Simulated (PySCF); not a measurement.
## Telling isomers of C₈H₁₅P apart by NMR

- GFN2-xTB structure
- NMR shieldings at PBE0/pcSseg-1/GIAO
- program: PySCF 2.14
- one computed conformer, relativity neglected, fast rotation and ring inversion assumed for equivalent nuclei, no solvent model

Scale: TMS for ¹H (σref 31.72) and ¹³C (σref 186.93) (reference shieldings calculated alike). Splittings of carbon signals by F and P are missing where no couplings were computed. Where no couplings were computed, multiplicities follow the n + 1 count of equivalent neighbours, and m marks all less simple cases (inequivalent or close neighbours, rings, F or P nearby). Shifts are as computed. Against solution values, carbons near 30 ppm lie about +3 ppm off and those near 130 ppm about +5 ppm. Of 1211 compounds with measured shifts, 218 miss one by over three times the rms of a fit or turn the order of signals round; such compounds aren't used in these exercises.

(1) Tabulate the signals of `CC1CP(C2CCC2)C1`, `CC=C=PCC(C)(C)C` and their relative energies.

(2) What is the quickest way to tell CC1CP(C2CCC2)C1 from CC=C=PCC(C)(C)C?

Results:

(1) 
```json
{"SMILES": "CC1CP(C2CCC2)C1", "carbon types": "2×CH 5×CH2 1×CH3", "δC": "36.0, 34.7, 28.7, 28.1, 25.4, 18.9", "δH": "3.16 (m, 1H), 2.85 (m, 1H), 2.56 (m, 2H), 2.34 (m, 1H), 1.98 (m, 1H), 1.63 (m, 2H), 1.57 (m, 2H), 1.57 (m, 2H), 1.11 (d, 3H)", "E rel. (kcal/mol)": "0.0"}
{"SMILES": "CC=C=PCC(C)(C)C", "carbon types": "2×C 1×CH 1×CH2 4×CH3", "δC": "269.8, 109.8, 52.7, 33.6, 32.2, 20.0", "δH": "6.16 (m, 1H), 2.05 (m, 2H), 1.93 (d, 3H), 1.07 (s, 9H)", "E rel. (kcal/mol)": "7.9"}
```

Energies are electronic energies at PBE0/pcSseg-1 on these geometries, without zero-point or thermal terms, each for the one conformer computed, which needn't be the lowest.

(2) Both give the same number of carbon signals, but DEPT or the intensities differ. The first has an sp3 CH bonded to P at 36.0 ppm, the second a cumulene carbon (C) at 269.8 ppm. In the proton spectra the most deshielded non-exchanging signals are 3.16 (m, 1H) and 6.16 (m, 1H).

Run times: of two timed runs behind this (PBE0/pcSseg-1 NMR shielding; inputs of 24 atoms), the shorter needed 55 s of wall time and the longer 2.2 min, on one thread of Arm Neoverse V1 (where recorded). Some hosts were shared with other jobs.
